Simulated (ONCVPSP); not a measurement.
**PBEsol ONCV dataset for Bi (Z = 83), scalar-relativistic all-electron reference.**

* Element: Bi
* Generator: ONCVPSP 4.0.1
* Type: optimised norm-conserving Vanderbilt (ONCV)
* Functional: PBEsol
* Relativity: scalar-relativistic
* Frozen core: [Xe] 4f14 5d10
* Valence charge: 5
* Reference configuration: 6s2 6p2.5 (charge +0.5)
* Partial waves: 6s: rc 1.90 bohr, ncon 5, nbas 9, qcut 3.9 1/bohr, 2 projectors, debl 1.9 Ha; 6p: rc 1.90 bohr, ncon 4, nbas 8, qcut 4.6 1/bohr, local; d scattering state at 0.12 Ha: rc 2.10 bohr, ncon 4, nbas 8, qcut 4.6 1/bohr, 2 projectors, debl 2.7 Ha
* Local potential: the p channel
* Core correction: none

All-electron outer shells of the reference configuration (PBEsol, scalar-relativistic, ld1.x):

```csv
shell,level (eV),outermost node (bohr),outermost maximum (bohr)
5p,-99.72,0.48,0.86
5d,-30.94,0.51,1.03
6s,-18.22,0.98,1.86
6p,-7.91,1.14,2.41
```

Does this generation succeed?

No. ONCVPSP 4.0.1 stopped with "ERROR pspot: first pseudo wave function has node, program will stop": the optimised pseudo-wave of the first projector has a node, so the radial equation cannot be inverted for a potential. It happened in the s channel.

Time and hardware: the ONCVPSP run behind this lasted 0.35 s of wall time on one thread (processor not recorded).
